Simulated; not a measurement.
Values are calculated unless marked as measured or tabulated.
All-electron atom: Cd4+ in [Ar] 3d10 4s2 4p5.75 4d8 5s0.25 (fractional occupations, a model configuration). Level of theory: scalar-relativistic Kohn-Sham, Wu-Cohen GGA, spin-polarised, spherical densities, point nucleus; open shells are filled with parallel spins first (spin-orbit coupling, left out, can overturn this in heavy ions) (a radial shooting solver on a logarithmic mesh with Libxc functionals).

Normalised radial functions P(r) = r R(r), r in bohr:

r,4s up,4s down,5s down
0.001831,0.0843,0.0844,0.0344
0.002403,0.1055,0.1057,0.0430
0.003179,0.1317,0.1320,0.0537
0.004207,0.1621,0.1624,0.0661
0.005566,0.1958,0.1962,0.0798
0.007306,0.2294,0.2298,0.0935
0.009666,0.2601,0.2606,0.1060
0.01279,0.2792,0.2797,0.1138
0.01692,0.2749,0.2754,0.1120
0.02221,0.2342,0.2346,0.0953
0.02939,0.1403,0.1406,0.0570
0.03889,-0.0123,-0.0123,-0.0054
0.05145,-0.2071,-0.2075,-0.0848
0.06753,-0.3850,-0.3857,-0.1571
0.08936,-0.4625,-0.4633,-0.1877
0.1182,-0.3297,-0.3302,-0.1316
0.1564,0.0394,0.0396,0.0210
0.2053,0.4813,0.4824,0.2000
0.2717,0.7066,0.7077,0.2811
0.3595,0.4166,0.4165,0.1404
0.4756,-0.3244,-0.3266,-0.1763
0.6293,-1.0430,-1.0452,-0.4193
0.826,-1.2534,-1.2529,-0.3308
1.093,-0.9310,-0.9296,0.1050
1.446,-0.4490,-0.4487,0.5995
1.913,-0.1361,-0.1363,0.8132
2.511,-0.0249,-0.0252,0.6677
3.323,-0.0022,-0.0022,0.3427
4.397,-0.0001,-0.0001,0.1019
5.818,0.0000,0.0000,0.0156

4s up: eigenvalue -162.26 eV, 3 radial nodes at r = 0.0381, 0.153, 0.426 bohr, <r> = 0.870 bohr, 90 % of the charge inside 1.26 bohr. 4s down: eigenvalue -160.18 eV, 3 radial nodes at r = 0.0381, 0.153, 0.425 bohr, <r> = 0.869 bohr, 90 % of the charge inside 1.26 bohr. 5s down (empty): eigenvalue -43.992 eV, 4 radial nodes at r = 0.0381, 0.152, 0.411, 1.03 bohr, <r> = 2.12 bohr, 90 % of the charge inside 3.03 bohr.

The calculation behind this took 0.16 s of wall time on one thread (processor not recorded).
